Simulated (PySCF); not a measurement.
The aim was a calculation of iodoethane (C2H5I), singlet, at a GFN2-xTB geometry (all electrons, no relativity) with PySCF with CASSCF(8,6)/STO-3G.

The PySCF input:
```python
from pyscf import gto, scf, mcscf
import numpy

mol = gto.Mole()
mol.atom = '''
    C    -2.410940   -0.350541   -0.192051
    C    -1.086930   -1.041813   -0.420349
    I     0.588074    0.229098    0.101075
    H    -2.533852   -0.074476    0.853244
    H    -3.220387   -1.026246   -0.467269
    H    -2.492978    0.549260   -0.798342
    H    -0.987281   -1.931940    0.195354
    H    -0.946177   -1.304688   -1.465543
'''
mol.basis = 'sto-3g'
mol.charge = 0
mol.spin = 0
mol.verbose = 3
mol.build()

mf = scf.RHF(mol)
mf.kernel()
mc = mcscf.CASSCF(mf, 6, 9)
mc.fix_spin_(ss=0.0)
mc.kernel()
occ = numpy.linalg.eigvalsh(mc.fcisolver.make_rdm1(mc.ci, mc.ncas, mc.nelecas))[::-1]
ss = mc.fcisolver.spin_square(mc.ci, mc.ncas, mc.nelecas)[0]
print('natural occupations', occ.round(4), ' <S^2>', round(ss, 4))
```

What the program printed (banner, timings and long lists left out):

```
converged SCF energy = -6928.41781727127
Traceback (most recent call last):
  File "input.py", line 25, in <module>
  File "site-packages/pyscf/mcscf/mc1step.py", line 870, in kernel
  File "site-packages/pyscf/mcscf/casci.py", line 875, in check_sanity
  File "site-packages/pyscf/mcscf/casci.py", line 825, in ncore
AssertionError
```

Q: Why isn't this the intended calculation, and what should change?

A: The active electrons leave an odd number for the core. The run stops with an error: `AssertionError`. Mend: 8 active electrons.
```diff
 mf.kernel()
-mc = mcscf.CASSCF(mf, 6, 9)
+mc = mcscf.CASSCF(mf, 6, 8)
 mc.fix_spin_(ss=0.0)
```
The mended run converges to -6928.45863 Eh.
